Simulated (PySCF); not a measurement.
**Computed structure and properties of [RaOF]−**

System: [RaOF]− (singlet); start: template (Cs). Method: PySCF 2.14.0, RKS PBE0, Ra CRENBL with ECP78, O def2-SVP, F def2-SVP; non-relativistic Hamiltonian with scalar-relativistic core potentials where named; density fitting; no spin-orbit coupling.

Input of the relaxation:

```python
mol = gto.M(atom='''
Ra     0.04342     0.00000    -0.12428
O      1.95492     0.00000     0.73122
F     -2.16238     0.00000     0.86292''',
    basis={'Ra': 'CRENBL', 'O': 'def2-SVP', 'F': 'def2-SVP'},
    ecp={'Ra': 'CRENBL'},
    charge=-1, spin=0)
mf = dft.RKS(mol, xc='PBE0')
mf.grids.atom_grid = (50, 194)
mf = mf.density_fit()  # fitting sets: Ra AutoAux, O def2-universal-JKFIT, F def2-universal-JKFIT
mf.conv_tol = 1e-08; mf.max_cycle = 55
mf.kernel(dm0)  # dm0: converged density of the start geometry
# quasi-Newton relaxation in Cartesian coordinates to a largest gradient under 0.00045 Eh/bohr, steps kept in the point group
```

Run from Python with OMP_NUM_THREADS=2; the lines above give its settings. Where DIIS fails, smearing, a level shift and second-order steps follow.
It took 8.6 s on 2 threads of Arm Neoverse V2, on a shared host, from the converged density of the start.

Course of the relaxation:

| step | energy above end (eV) | largest force component within the symmetry (eV/Å) |
| --- | --- | --- |
| 0 | 0.3400 | 2.214 |
| 1 | 0.1272 | 0.874 |
| 2 | 0.0475 | 0.358 |
| 3 | 0.0349 | 0.380 |
| 4 | 0.0059 | 0.244 |
| 5 | 0.0020 | 0.181 |
| 6 | 0.0006 | 0.088 |
| 7 | 0.0001 | 0.016 |
| 8 | 0.0000 | 0.002 |

Relaxed geometry (Cs):

```xyz
3

Ra   -0.0015    0.0000   -0.4305
O     1.7650    0.0000    0.9088
F    -1.9276    0.0000    0.9915
```

```
   contact      Å
Ra1–O2 (O)  2.217
Ra1–F3 (F)  2.394
```

On the finer grid (75, 302):

The HOMO is 0.19 eV. The LUMO is 2.03 eV. The dipole about the centre of mass is 8.20 D. The set of Mulliken populations of Ra1 outside the core potential is s 2.15, p 6.32, d 1.14 and the D3(BJ) dispersion energy (not in the energies) is -0.027 eV.

```csv
atom,Mulliken (e),Löwdin (e),spin (e)
Ra1,0.39,0.21,0.00
O2,-0.78,-0.67,0.00
F3,-0.61,-0.54,0.00
```

The gap is small, and the closed shell wasn't tested for a lower spin-broken solution. The highest filled level lies above zero, as often for anions with such functionals and bases; it isn't the detachment energy.

On the grid (50, 194), as all that follows. Harmonic modes: a minimum; lowest 117 cm⁻¹ (negative: unstable), highest 519 cm⁻¹, zero-point energy 0.063 eV.

Rigid scan of O along the line from its metal:

```json
{"distance to O2 (Å)": "1.92", "energy (eV)": "0.988"}
{"distance to O2 (Å)": "2.02", "energy (eV)": "0.381"}
{"distance to O2 (Å)": "2.12", "energy (eV)": "0.084"}
{"distance to O2 (Å)": "2.22", "energy (eV)": "0.000"}
{"distance to O2 (Å)": "2.32", "energy (eV)": "0.064"}
{"distance to O2 (Å)": "2.42", "energy (eV)": "0.227"}
{"distance to O2 (Å)": "2.52", "energy (eV)": "0.453"}
{"distance to O2 (Å)": "2.67", "energy (eV)": "0.850"}
```

Taking off one F (charge -1, singlet; the rest: singlet) in vacuum, both parts rigid, costs 4.14 eV; the small basis without counterpoise inflates it.

Rigid scan of F along the line from its metal:

(distance to F3 (Å), energy (eV)): (2.09, 0.628), (2.19, 0.243), (2.29, 0.053), (2.39, 0.000), (2.49, 0.038), (2.59, 0.133), (2.79, 0.415), (3.09, 0.901), (3.49, 1.498), (3.99, 2.071)

One start shape was tried, so this needn't be the lowest isomer.
